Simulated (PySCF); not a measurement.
**Radial density of Rn⁶⁵⁺ (radon, charge +65)**

UHF, [Ar] 3d3, high-spin 4F determinant. Calculation: PySCF 2.14, in an uncontracted even-tempered set (16 s from 19 bohr⁻², ratio 2.5; 10 p from 25 bohr⁻², ratio 2.5; 7 d from 25 bohr⁻², ratio 2.5; 4 f from 90 bohr⁻², ratio 2.7; 3 g from 130 bohr⁻², ratio 2.7); the non-relativistic Hamiltonian (point nucleus).

| r (bohr) | 4πr²ρ (e/bohr) | 4πr²(ρα − ρβ) |
| --- | --- | --- |
| 0.000305 | 0.5055 | 0.0000 |
| 0.000512 | 1.380 | 0.0000 |
| 0.000862 | 3.677 | -0.0001 |
| 0.00145 | 9.403 | -0.0001 |
| 0.00244 | 22.45 | -0.0004 |
| 0.00410 | 47.77 | -0.0007 |
| 0.00690 | 84.04 | -0.0011 |
| 0.0116 | 109.9 | 0.0034 |
| 0.0195 | 103.5 | 0.0766 |
| 0.0328 | 116.1 | 0.8757 |
| 0.0552 | 141.5 | 6.0799 |
| 0.0929 | 79.89 | 19.7957 |
| 0.156 | 83.16 | 18.7867 |
| 0.263 | 15.57 | 2.2646 |
| 0.442 | 0.1293 | 0.0165 |

A non-relativistic calculation at this Z misses sizeable relativistic shifts. Spin-orbit coupling is strong in this species (close to jj coupling), so the high-spin LS determinant is a model state, not a physical level.
